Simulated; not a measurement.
S+, 15 electrons, occupied as [Ne] 3s2 3p(up 2.25, down 0.75) (fractional occupations, a model configuration). Calculated with a radial shooting solver on a logarithmic mesh with Libxc functionals: non-relativistic Kohn-Sham, BLYP, spin-polarised, spherical densities, point nucleus.

Unscreened Slater integrals over Kohn-Sham orbitals (eV). They are taken over the spin-up orbitals.

integral,value
"F0(3p,3p)",13.074
"F2(3p,3p)",6.5788
"F0(3p,3s)",13.945
"G1(3p,3s)",9.2006
"F0(3p,2p)",17.881
"F2(3p,2p)",2.9429
"G0(3p,2p)",1.1794
"G2(3p,2p)",1.1698
"F0(3s,3s)",15.011
"F0(3s,2p)",19.993
"G1(3s,2p)",1.4719
"F0(2p,2p)",56.392
"F2(2p,2p)",26.078

Derived for the open shells (J is the average intra-shell exchange parameter used in DFT+U). 3p: J = F2/5 = 1.316 eV.

The calculation behind this needed 0.09 s of wall time on one thread (processor not recorded).
